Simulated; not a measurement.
The indium ion In+, 48 electrons, occupied as [Kr] 4d10 5s2 (the NIST ground configuration).

All-electron calculation, scalar-relativistic Kohn-Sham, exchange-only LDA, spin-polarised, spherical densities, finite nucleus; Fermi nuclear charge, rms radius 4.6156 fm. Program: a radial shooting solver on a logarithmic mesh with Libxc functionals.

Energy parts (Ry):
total: -11742.93972
kinetic: 12242.91697
electron-nucleus: -28393.38877
Hartree: 4706.29288
exchange: -298.76080

Orbitals (lengths in bohr, moments of r in powers of bohr; r(max) is where P^2 peaks):
orbital  occ.  eigenvalue (Ry)    <1/r>     <r^2>   r(max)      <r>
1s          2        -2037.696    51.80  0.001197  0.01924  0.02974
2s          2        -305.5121    11.80   0.01951   0.1087   0.1286
2p          6        -274.4351    11.37   0.01538  0.08694   0.1122
3s          2        -58.27430    4.174    0.1395   0.3160   0.3493
3p          6        -48.09564    3.978    0.1403   0.3091   0.3477
3d         10        -32.23926    3.751    0.1253   0.2579   0.3247
4s          2         -9.21478    1.637    0.8147   0.7691   0.8479
4p          6         -6.17270    1.480    0.9741   0.8152   0.9221
4d         10         -1.81504    1.137     1.686   0.9318    1.185
4f          0         -0.06454  0.06842     317.6    14.91    16.80
5s          2         -1.03758   0.5142     7.083    2.117    2.495
5p          0         -0.56608   0.3926     11.97    2.659    3.225
5d          0         -0.15773   0.1841     54.65    5.381    6.815
6s          0         -0.23932   0.1882     52.25    6.036    6.799

The highest occupied level is 5s at -14.117 eV. Summed over all electrons, <r^2> = 41.01 bohr^2, which gives a Langevin (diamagnetic) susceptibility term of -32.5 x 10^-6 cm^3/mol.

Timing: the run behind this took 4.8 s (wall time) on one thread (processor not recorded).
